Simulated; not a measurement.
Results of a calculation; reference values are marked as such.
Charge is removed step by step from the 6p down level of Pa, starting from [Hg] 5f2 6p(up 3, down 3) 6d1 7s2. Code: a radial shooting solver on a logarithmic mesh with Libxc functionals. Model: scalar-relativistic Kohn-Sham, SCAN, spin-polarised, spherical densities, finite nucleus; open shells are filled with parallel spins first (spin-orbit coupling, left out, can overturn this in heavy ions); meta-GGA in the generalised Kohn-Sham scheme; Fermi nuclear charge, rms radius 5.6995 fm.

removed (e)  E - E(0) (eV)  eigenvalue (eV)
0                    0.000          -22.369
0.125                2.852          -23.287
0.25                 5.818          -24.218
0.625               15.412          -26.963

The mean slope of the eigenvalue, de/dn, is 7.35 eV per electron.

Cost: 4 timed runs behind this needed 1.6 to 3 s of wall time each, on one thread (processor not recorded).
